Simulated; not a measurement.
Th+, configuration [Rn] 6d1 7s2.

All-electron calculation, scalar-relativistic Kohn-Sham, r2SCAN, spin-polarised, spherical densities, finite nucleus; open shells are filled with parallel spins first (spin-orbit coupling, left out, can overturn this in heavy ions); meta-GGA in the generalised Kohn-Sham scheme; Fermi nuclear charge, rms radius 5.7848 fm. Program: a radial shooting solver on a logarithmic mesh with Libxc functionals.

Energy parts (Ry):
part                        energy
total                  -52872.7755
kinetic                 61566.8227
electron-nucleus      -133227.1524
Hartree                 19694.6325
exchange-correlation     -907.0782

Orbitals (lengths in bohr, moments of r in powers of bohr; r(90%) holds 90 % of the orbital's charge):
orbital  occ.  eigenvalue (Ry)  r(90%)      <r>
1s down     1        -8088.105  0.0261  0.01410
1s up       1        -8088.105  0.0261  0.01410
2s up       1        -1502.958  0.0924  0.05922
2s down     1        -1502.956  0.0924  0.05922
2p up       3        -1258.422  0.0897  0.05487
2p down     3        -1258.421  0.0897  0.05487
3s up       1        -378.1843   0.224   0.1526
3s down     1        -378.1840   0.224   0.1526
3p up       3        -309.6440   0.234   0.1564
3p down     3        -309.6436   0.234   0.1564
3d up       5        -247.8452   0.220   0.1423
3d down     5        -247.8441   0.220   0.1423
4s up       1        -96.13544   0.474   0.3317
4s down     1        -96.13432   0.474   0.3317
4p up       3        -73.63895   0.514   0.3561
4p down     3        -73.63808   0.514   0.3561
4d up       5        -50.13323   0.548   0.3705
4d down     5        -50.13204   0.548   0.3705
4f up       7        -25.00957   0.576   0.3704
4f down     7        -25.00810   0.576   0.3704
5s up       1        -21.68974   0.987   0.6992
5s down     1        -21.68459   0.987   0.6993
5p up       3        -14.84493    1.12   0.7854
5p down     3        -14.84034    1.12   0.7855
5d up       5         -7.36855    1.35   0.9288
5d down     5         -7.36517    1.35   0.9289
6s up       1         -4.00352    2.19    1.544
6s down     1         -3.99184    2.18    1.536
6p up       3         -2.32197    2.69    1.873
6p down     3         -2.28594    2.67    1.858
7s up       1         -0.76118    5.26    3.698
7s down     1         -0.72404    5.43    3.809
6d up       1         -0.71922    4.26    2.837
6d down     0         -0.65917    4.38    2.883

The highest occupied level is 6d up at -9.785 eV. The spin density at the nucleus is 5.78 e/bohr^3 (1s 0.13, 2s -0.58, 3s 0.05, 4s 0.77, 5s -0.25, 6s -14.02, 7s 19.68). The density falls to 0.001 e/bohr^3 at r = 5.13 bohr. Spin moment in Bohr magnetons: 1. The electron density at the nucleus is 5.726e+06 e/bohr^3 (large components only).

The calculation behind this took 0.3 s (wall time) on one thread (processor not recorded).
